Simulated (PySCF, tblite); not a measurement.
Isomers of [C8H14OP]+ (charge +1), one GFN2-xTB conformer each. Single-point energies are computed at PBE0/pcSseg-1 (PySCF, gas phase, no added dispersion term), electronic only.

Problem. Rank them by PBE0/pcSseg-1 energy, lowest first (kcal/mol).
A. `[CH3:1]/[CH:2]=[CH:3]\[PH+:4]1[CH2:5][CH2:6][C:7](=[O:8])[CH2:9][CH2:10]1` (charge +1) with C2–C3–P4–C5 -75°, C3–P4–C5–C6 -170°, P4–C5–C6–C7 58°, C5–C6–C7–O8 111°, C6–C7–C9–C10 67°
B. `[CH3:1][CH2:2][CH2:3][CH2:4][PH2+:5][c:6]1[cH:7][cH:8][cH:9][o:10]1` (charge +1) with C1–C2–C3–C4 -175°, C2–C3–C4–P5 -55°, C3–C4–P5–C6 -164°, C4–P5–C6–C7 -142°

Solution. A (0.0), B (11.9).

GFN2-xTB itself gives, in the same order: 7.8, 0.0. GFN2-xTB puts CCCC[PH2+]c1ccco1 lowest instead.

Problem. Which frontier levels and rotational constants go with these structures?

Solution. 
```tsv
SMILES	HOMO (eV, PBE0/pcSseg-1)	LUMO (eV)	A, B, C (MHz)
C/C=C\[PH+]1CCC(=O)CC1	-11.05	-5.47	2698, 622.9, 554.0
CCCC[PH2+]c1ccco1	-11.26	-5.17	4346, 440.0, 411.3
```

Problem. What happens when harmonic zero-point energies from GFN2-xTB frequencies are added?

Solution. 
| SMILES | ZPE (kcal/mol) | electronic (kcal/mol) | with ZPE (kcal/mol) |
| --- | --- | --- | --- |
| C/C=C\[PH+]1CCC(=O)CC1 | 124.1 | 0.0 | 0.0 |
| CCCC[PH2+]c1ccco1 | 124.2 | 11.9 | 12.0 |

The zero-point energies span 0.1 kcal/mol. The order is unchanged.

Time and hardware: of two of the runs behind this (PBE0/pcSseg-1 NMR shielding; inputs of 24 atoms), the shorter took 50 s of wall time and the longer 2.3 min, on one thread (processor not recorded).
